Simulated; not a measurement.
Reaction (redistribution): `CO[SiH](F)S` + `[CH3][Ga]([SH])[CH2]F` → `FC[SiH](F)S` + `C[O][Ga]([CH3])[SH]`

Gas-phase electronic energies from the program, PBE0-D4/def2-TZVP geometries. CBS: MP2 limit from def2 TZ/QZ plus the TZ coupled-cluster correction, frozen cores. DFT in def2-TZVPP. B3LYP here is the variant with VWN-RPA as its local correlation; programs differ in this. For Ga outer-core shells are correlated without core-valence functions, which leaves a few kJ/mol of doubt a bond. Scalar relativity is left out up to krypton. One conformer a species, not always the lowest.

```csv
level,ΔE (kcal/mol)
PBE-D4,7.9
ωB97M-V,9.8
PBE,8.1
B3LYP,9.8
MP2/def2-TZVPP,9.3
SCS-MP2/def2-TZVPP,9.3
CCSD(T)/def2-TZVPP,9.2
CCSD/CBS(def2),10.4
```

(1) What does CCSD(T)/CBS give? (An estimate is asked.)

Largest T1 diagnostic among the species: 0.013.

Results:

(1) The calculation gave: +9.8 kcal/mol. The listed levels differ from it by -1.9, 0.0, -1.7, 0.0, -0.5, -0.5, -0.6, 0.6 kcal/mol.

In def2-TZVPP, CCSD(T) changes the Hartree–Fock value by −2.2 kcal/mol (the triples alone add −0.6 kcal/mol) and MP2 changes it by −2.1 kcal/mol. From PBE to PBE0 (25 % exact exchange), in def2-TZVPP and without D4, ΔE moves by +1.1 kcal/mol.

CCSD(T)/CBS has its own doubt, a few kJ/mol and more with outer-core shells, so smaller differences from it don't rank the levels.

Wall-clock times of runs on species here: PBE0-D4/def2-TZVP vibrational analysis (3 runs), 1.9 to 3.4 min each. They ran on 2 to 4 threads of Intel Xeon at 2.8 GHz (where recorded), plus one NVIDIA H100 GPU for one of the runs. Some shared hosts and GPUs; development build.
